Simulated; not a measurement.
Calculated with an electronic-structure code (gas phase, PBE0-D4/def2-TZVP geometries, no zero-point term in ΔE). CCSD(T)/CBS is the MP2 limit (def2-TZVPP, def2-QZVPP) plus CCSD(T) − MP2 in def2-TZVPP, frozen cores. DFT in def2-TZVPP. B3LYP here is the variant with VWN-RPA as its local correlation; programs differ in this. For Ge, Se outer-core shells are correlated without core-valence functions, which leaves a few kJ/mol of doubt a bond. Scalar relativity is left out up to krypton. One conformer a species, not always the lowest.

Reaction (ligand exchange at a Ge–C bond): `[OH][GeH2][C]1=CN1` + H₂Se → `[OH][GeH2][SeH]` + `C1=CN1`

Question: Is it downhill or uphill in electronic energy at CCSD(T)/CBS, and by how much? (An estimate is asked.)

Answer: the program gave: Downhill: ΔE = -0.49 eV.

Question: What do these levels give: PBE0-D4, B3LYP-D4, ωB97X-V, CCSD/def2-TZVPP, HF/def2-QZVPP, MP2/CBS(def2)? (Estimate.)

Answer: The calculation gave: PBE0-D4 -0.55, B3LYP-D4 -0.52, ωB97X-V -0.51, CCSD/def2-TZVPP -0.45, HF/def2-QZVPP -0.52, MP2/CBS(def2) -0.50 eV.

Largest T1 diagnostic among the species: 0.012.

In def2-TZVPP, CCSD(T) changes the Hartree–Fock value by +0.08 eV (the triples alone add +0.01 eV) and MP2 changes it by +0.07 eV.

Wall-clock times of runs on species here (3 to 10 atoms): PBE0-D4/def2-TZVPP single point (4 runs), 0.56 to 4.4 s each; CCSD(T)/def2-TZVPP single point (4 runs), 1.4 s to 3.6 min each. They ran on 2 to 4 threads of various AMD EPYC and Arm Neoverse processors. The hosts were shared with other jobs. The program was a development build.
